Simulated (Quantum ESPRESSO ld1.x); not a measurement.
Q: All-electron atom: Md83+ in [Ar]. Method: Dirac Kohn-Sham, relativistic LDA (MacDonald-Vosko exchange, VWN5 correlation), spin-unpolarised, spherical densities, point nucleus; computed with ld1.x of Quantum ESPRESSO 7.5. Some entries of the table are withheld. Estimate them.

orbital,occ.,eigenvalue (hartree),<1/r> (bohr^-1)
1s1/2,2,-5616.1974,147.2
2s1/2,2,-1312.5974,38.29
2p1/2,2,-1280.5282,37.96
2p3/2,4,-1054.5840,25.54
3s1/2,2,(1),14.62
3p1/2,2,-503.4996,(2)
3p3/2,4,-442.4742,(3)

A: 
(1) 3s1/2 eigenvalue (hartree): -515.2805
(2) 3p1/2 <1/r> (bohr^-1): 14.46
(3) 3p3/2 <1/r> (bohr^-1): 11.03

The calculation behind this took 0.63 s (wall time) on one thread of Intel Xeon at 2.6 GHz. The host was shared with other jobs, which can slow a run.
